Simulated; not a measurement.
Start from `CC(Cl)[SiH2]N` and change one atom or group to get `CC(N)[SiH2]N`.

PBE0-D4/def2-TZVP geometries, multiplicity 1. Each molecule was computed in one conformer, which needn't be the lowest.

```csv
property,`CC(Cl)[SiH2]N`
LUMO energy (PBE/def2-TZVPP) / eV,-0.58
size of the dipole moment (ωB97M-V/def2-TZVPP) / D,1.82
LUMO energy (ωB97M-V/def2-TZVPP) / eV,1.94
HOMO energy (PBE/def2-TZVPP) / eV,-5.99
size of the dipole moment (B3LYP/def2-TZVPP) / D,1.82
HOMO–LUMO gap (B3LYP/def2-TZVPP) / eV,7.24
```

Task: Give the same properties after the change, and the shifts. (Estimate.)

Result: Computed: 
| property | `CC(N)[SiH2]N` | shift |
| --- | --- | --- |
| LUMO energy (PBE/def2-TZVPP) / eV | -0.22 | 0.36 |
| size of the dipole moment (ωB97M-V/def2-TZVPP) / D | 1.25 | -0.57 |
| LUMO energy (ωB97M-V/def2-TZVPP) / eV | 2.12 | 0.18 |
| HOMO energy (PBE/def2-TZVPP) / eV | -5.19 | 0.80 |
| size of the dipole moment (B3LYP/def2-TZVPP) / D | 1.23 | -0.59 |
| HOMO–LUMO gap (B3LYP/def2-TZVPP) / eV | 6.71 | -0.53 |

With PBE0 the HOMO rises by 0.77 eV and the LUMO rises by 0.25 eV, so the gap narrows by about 0.52 eV. PBE moves the HOMO by 0.80 eV and ωB97M-V by 0.72 eV. Dipoles are sizes alone; their direction can turn.

B3LYP here is the variant with VWN-RPA as its local correlation; programs differ in this.

Positive LUMOs are unbound, so they and the gaps depend on the basis.

Wall-clock times of runs on species here (13 to 15 atoms): PBE0-D4/def2-TZVPP single point (2 runs), 3.2 to 3.3 s each; wB97M-V/def2-TZVPP single point (2 runs), 13 s each; PBE0-D4/def2-TZVP relaxation (2 runs), 30 to 36 s each. They ran on 4 threads of Arm Neoverse V2. The hosts were shared, so the times are rough. The program was a development build.
